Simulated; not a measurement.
Calculated with an electronic-structure code (gas phase, PBE0-D4/def2-TZVP geometries, no zero-point term in ΔE). CCSD(T)/CBS adds triple-zeta CCSD(T) − MP2 to the extrapolated MP2 energy (def2 sets, frozen cores). This one scheme is used for every species. DFT in def2-TZVPP. One conformer a species, not always the lowest.

Reaction (formal exchange of groups at a C–C bond): `CCC=C(C)C` + `B[SiH2]F` → `B[SiH](F)CC` + `C=C(C)C`

`CCC=C(C)C`:

Z-matrix (Å, degrees):
```
C
C 1 1.526
H 1 1.093 2 111.3
H 1 1.093 2 110.8 3 -120.5
H 1 1.093 2 111.0 3 120.1
C 2 1.493 1 112.2 3 -176.9
H 2 1.097 1 108.8 3 -56.5
H 2 1.092 1 109.6 3 59.1
C 6 1.333 2 128.5 1 -116.5
H 6 1.090 2 114.6 1 62.3
C 9 1.497 6 120.8 2 179.4
C 9 1.496 6 124.8 2 -0.8
H 11 1.096 9 111.0 6 121.0
H 11 1.091 9 111.8 6 0.0
H 11 1.096 9 111.0 6 -120.9
H 12 1.096 9 110.5 6 -119.3
H 12 1.089 9 113.4 6 2.1
H 12 1.095 9 110.4 6 123.3
```

`B[SiH2]F`:

```xyz
7

B     0.742   -0.756    0.571
Si   -0.492    0.499   -0.376
F    -1.955    0.585    0.284
H     0.442   -1.388    1.539
H     1.853   -0.884    0.144
H    -0.670    0.069   -1.792
H     0.079    1.875   -0.369
```

`B[SiH](F)CC`:

Z-matrix (Å, degrees):
```
Si
F 1 1.613
C 1 1.872 2 107.9
B 1 2.004 2 112.1 3 -124.5
H 1 1.495 2 106.0 3 117.0
C 3 1.527 1 113.4 2 55.2
H 3 1.096 1 108.8 2 -68.1
H 3 1.096 1 107.2 2 177.7
H 4 1.198 1 118.9 2 -179.5
H 4 1.195 1 123.9 2 0.3
H 6 1.093 3 111.3 1 60.3
H 6 1.093 3 111.4 1 -179.6
H 6 1.092 3 111.3 1 -59.5
```

`C=C(C)C`:

```xyz
12

C     1.145    1.004   -0.254
C     0.160    0.140   -0.036
C     0.059   -0.648    1.232
C    -0.920   -0.107   -1.040
H     1.207    1.570   -1.178
H     1.922    1.175    0.483
H    -0.890   -0.446    1.740
H     0.873   -0.418    1.919
H     0.076   -1.723    1.022
H    -1.904    0.124   -0.618
H    -0.782    0.493   -1.940
H    -0.947   -1.163   -1.330
```

Problem. Is it downhill or uphill in electronic energy at CCSD(T)/CBS, and by how much? (Best estimate.)

Solution. The program gave: Downhill: ΔE = -8.1 kcal/mol.

Problem. What do these levels give: PBE-D4, PBE0-D4, B2PLYP, PBE, r2SCAN, PBE0, HF/def2-TZVPP, SCS-MP2/def2-TZVPP, CCSD/def2-TZVPP, SCS-MP2/def2-QZVPP, HF/CBS(def2), CCSD/CBS(def2)? (Estimate.)

Solution. The program gave: PBE-D4 -8.1, PBE0-D4 -8.0, B2PLYP -8.1, PBE -8.2, r2SCAN -8.9, PBE0 -8.2, HF/def2-TZVPP -8.0, SCS-MP2/def2-TZVPP -7.3, CCSD/def2-TZVPP -7.8, SCS-MP2/def2-QZVPP -7.5, HF/CBS(def2) -8.0, CCSD/CBS(def2) -8.2 kcal/mol.

Largest T1 diagnostic among the species: 0.012.

Wall-clock times of runs on species here (7 to 18 atoms): PBE-D4/def2-TZVPP single point (4 runs), 1.1 to 3.8 s each on 2 to 4 threads, plus one NVIDIA H100 GPU for one of the runs; MP2/def2-QZVPP single point (3 runs), 5.5 to 23 s each on 2 to 4 threads, plus one NVIDIA H100 GPU for one of the runs; PBE0-D4/def2-TZVP relaxation (4 runs), 6.5 to 29 s each on 2 to 4 threads, plus one NVIDIA H100 GPU for one of the runs; PBE0-D4/def2-TZVP vibrational analysis (2 runs), 31 to 95 s each on 2 to 4 threads. They ran on various AMD EPYC, Arm Neoverse and Intel Xeon processors. The hosts and some GPUs were shared with other jobs. The program was a development build.
